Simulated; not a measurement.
Program: an electronic-structure code. Geometries: PBE0-D4/def2-TZVP. ΔE: electronic, gas phase. CCSD(T)/CBS adds triple-zeta CCSD(T) − MP2 to the extrapolated MP2 energy (def2 sets, frozen cores). This one scheme is used for every species. DFT in def2-TZVPP. One conformer a species, not always the lowest.

Reaction (ligand exchange at a B–Cl bond): `SB(S)Cl` + CH₃OH → `COB(S)S` + HCl

CCSD(T)/CBS gives -41.9 kJ/mol.

**Question.** Another level gave -42.8 kJ/mol. Which?
A. ωB97M-V/def2-TZVPP
B. PBE/def2-TZVPP
C. PBE0-D4/def2-TZVPP
D. HF/def2-TZVPP

**Answer.** A. ωB97M-V -42.8, PBE0-D4 -36.8, HF/def2-TZVPP -47.1, PBE -32.7 kJ/mol.

Largest T1 diagnostic among the species: 0.013.

CCSD(T)/CBS has its own doubt, a few kJ/mol and more with outer-core shells, so smaller differences from it don't rank the levels.

Wall-clock times of runs on species here: PBE0-D4/def2-TZVP vibrational analysis (3 runs), 1.5 to 47 s each. They ran on 2 to 4 threads of Arm Neoverse V1 (where recorded). Some shared hosts; development build.
